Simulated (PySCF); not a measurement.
³¹P chemical shifts

[PySCF: shieldings: GIAO PBE0/pcSseg-1; coordinates at the GFN2-xTB level; non-relativistic Hamiltonian; one conformer; isolated molecule; equivalent nuclei averaged]

Shieldings were converted by a linear fit to measured shifts: ³¹P (scatter 18.1 ppm rms vs H3PO4, solution or neat liquid). A few per cent of atoms miss by over 2 rms, more outside the fitted compound classes.

(1) Give the ³¹P shifts of `P[SiH2]CCO[SiH2]P`.

(2) Order these by ³¹P shift, lowest first.
A. FC(F)(F)P=C=C[SiH3]
B. Fc1ccccc1P1CCC1
C. FC(F)(F)C1=CP1c1ccco1
D. C[SiH2]CO[SiH](P)P

Answers

(1) 
```tsv
compound	environment	δ (ppm)
[PH2:1][SiH2:2][CH2:3][CH2:4][O:5][SiH2:6][PH2:7]	P7: phosphorus bonded to Si, 2 H	-235.1
[PH2:1][SiH2:2][CH2:3][CH2:4][O:5][SiH2:6][PH2:7]	P1: phosphorus bonded to Si, 2 H	-249.0
```

(2) D (-228.8 ppm, phosphorus bonded to Si, 2 H), C (-170.8 ppm, phosphorus bonded to 3 C, in a 3-membered ring), B (16.4 ppm, phosphorus bonded to 3 C, in a 4-membered ring), A (38.1 ppm, phosphorus bonded to 2 C).

Run times: 5 timed runs behind this (PBE0/pcSseg-1 NMR shielding; inputs of 12 to 21 atoms) took 47 s to 2.1 min of wall time each (median 68 s), on one thread of Arm Neoverse N1 or Intel Xeon 6975P-C (where recorded). Some hosts were shared, so the times are rough.
